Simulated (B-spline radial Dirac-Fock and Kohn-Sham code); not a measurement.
# Compton profile of U

System: the free uranium atom in the configuration [Rn] 5f3 6d2 7s1 (an excited configuration).

Calculated with an atomic code on a B-spline grid, using the impulse approximation on relativistic Hartree-Fock (Dirac-Fock) wave functions, averaged over the configuration. pz is in atomic units of momentum; subshell profiles are per electron, for a selection of subshells; open shells are spread over both j values by their weights.

```
 pz   J total   J 4p1/2   J 4p3/2   J 5s1/2   J 7s1/2
  0     13.16    0.0724    0.0798     0.238      1.94
0.1     12.85    0.0724    0.0798     0.238      1.66
0.2     12.16    0.0724    0.0798     0.235      1.05
0.3     11.47    0.0724    0.0798     0.232     0.504
0.4     10.90    0.0724    0.0798     0.227     0.206
0.5     10.40    0.0724    0.0798     0.221    0.0958
0.6     9.913    0.0724    0.0798     0.213    0.0719
0.8     8.887    0.0723    0.0798     0.195    0.0677
  1     7.902    0.0723    0.0797     0.175    0.0483
1.2     7.083    0.0722    0.0795     0.153    0.0267
1.4     6.460    0.0720    0.0792     0.131    0.0131
1.6     5.997    0.0718    0.0788     0.110   0.00682
1.8     5.638    0.0714    0.0783    0.0906   0.00474
  2     5.333    0.0710    0.0776    0.0738   0.00435
2.5     4.634    0.0692    0.0748    0.0439   0.00398
  3     3.964    0.0664    0.0707    0.0298   0.00256
  4     2.953    0.0578    0.0585    0.0251  0.000653
  5     2.415    0.0461    0.0434    0.0227  0.000456
  7     1.794    0.0228    0.0181   0.00843  0.000241
 10     1.088   0.00666   0.00616   0.00311  5.39e-05
 15    0.5373   0.00487   0.00486   0.00142  2.75e-05
 20    0.3079   0.00256   0.00177  0.000336  5.97e-06
 30    0.1241  0.000351  0.000391  0.000224  3.87e-06
 40   0.05968  0.000286  0.000337  6.19e-05  1.08e-06
 60   0.01962  0.000141  0.000101  9.09e-06    < 1e-6
100  0.004638  1.91e-05  7.30e-06  5.73e-06    < 1e-6
```

J(0) = 13.16. The 7s1/2 subshell gives the largest part, 15 %.

Mean momentum ⟨p⟩ by subshell (a.u.): 1s1/2 111, 2s1/2 39.6, 2p1/2 51.3, 2p3/2 41.3, 3s1/2 19.6, 3p1/2 23.3, 3p3/2 20.3, 3d3/2 24.4, 3d5/2 23.5, 4s1/2 10.5, 4p1/2 11.8, 4p3/2 10.6, 4d3/2 11.9, 4d5/2 11.5, 4f5/2 12.5, 4f7/2 12.3, 5s1/2 5.19, 5p1/2 5.58, 5p3/2 5.01, 5d3/2 5.06, 5d5/2 4.88, 5f5/2 3.56, 5f7/2 3.46, 6s1/2 2.18, 6p1/2 2.20, 6p3/2 1.88, 6d3/2 1.19, 6d5/2 1.13, 7s1/2 0.560.
